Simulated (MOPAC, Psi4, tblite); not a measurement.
Two rigid molecules brought together: C2H6 ··· Br2 (SMILES CC and BrBr). Monomers: optimised at B3LYP-D3(BJ) (def2-TZVP), held rigid. Orientation: a random orientation, not optimised. R is the distance of the centres of mass, along which the second monomer moves.

Geometry at R = 5.40 Å (first 8 atoms: monomer A):
```
10

C     -0.7540     0.0488     0.1071
C      0.7540    -0.0488    -0.1071
H     -1.2344     0.6052    -0.7002
H     -1.2144    -0.9405     0.1448
H     -0.9898     0.5578     1.0438
H      1.2344    -0.6049     0.7004
H      0.9898    -0.5581    -1.0436
H      1.2143     0.9405    -0.1451
Br     2.4128    -4.5937     3.3394
Br     3.0686    -2.4568     2.7339
```

Levels: AM1, restricted, heats of formation (MOPAC); GFN2-xTB (tblite); PM7, restricted, heats of formation (MOPAC); SAPT0/jun-cc-pVDZ, frozen core (Psi4).

Interaction energies in kJ/mol; the last columns give the difference from SAPT0:

| R / Å | AM1 | GFN2-xTB | PM7 | SAPT0/jun-cc-pVDZ | AM1 − SAPT0/jun-cc-pVDZ | GFN2-xTB − SAPT0/jun-cc-pVDZ | PM7 − SAPT0/jun-cc-pVDZ |
|---|---|---|---|---|---|---|---|
| 4.84 | 1.52 | -0.59 | -0.03 | 2.50 | -0.99 | -3.09 | -2.53 |
| 5.01 | 0.60 | -2.19 | -1.53 | 0.46 | 0.14 | -2.65 | -1.99 |
| 5.19 | 0.18 | -2.70 | -2.20 | -0.57 | 0.75 | -2.13 | -1.63 |
| 5.40 | 0.06 | -2.62 | -2.36 | -1.01 | 1.07 | -1.61 | -1.36 |
| 5.62 | 0.04 | -2.26 | -2.19 | -1.05 | 1.10 | -1.21 | -1.14 |
| 5.76 | 0.03 | -2.00 | -2.02 | -0.99 | 1.02 | -1.01 | -1.03 |
| 6.06 | 0.00 | -1.51 | -1.64 | -0.79 | 0.80 | -0.72 | -0.85 |
| 6.40 | -0.02 | -1.08 | -1.31 | -0.58 | 0.56 | -0.50 | -0.73 |
| 6.90 | -0.02 | -0.65 | -0.92 | -0.35 | 0.33 | -0.30 | -0.56 |
| 7.56 | -0.01 | -0.35 | -0.53 | -0.19 | 0.18 | -0.15 | -0.34 |
| 8.61 | -0.01 | -0.14 | -0.21 | -0.08 | 0.08 | -0.06 | -0.13 |
| 9.91 | 0.00 | -0.06 | -0.08 | -0.03 | 0.03 | -0.02 | -0.05 |

AM1 is furthest from SAPT0/jun-cc-pVDZ at 5.62 (1.10 kJ/mol, above); its mean absolute difference over the points is 0.59 kJ/mol.

GFN2-xTB is furthest from SAPT0/jun-cc-pVDZ at 4.84 (-3.09 kJ/mol, below); its mean absolute difference over the points is 1.12 kJ/mol.

PM7 is furthest from SAPT0/jun-cc-pVDZ at 4.84 (-2.53 kJ/mol, below); its mean absolute difference over the points is 1.03 kJ/mol.
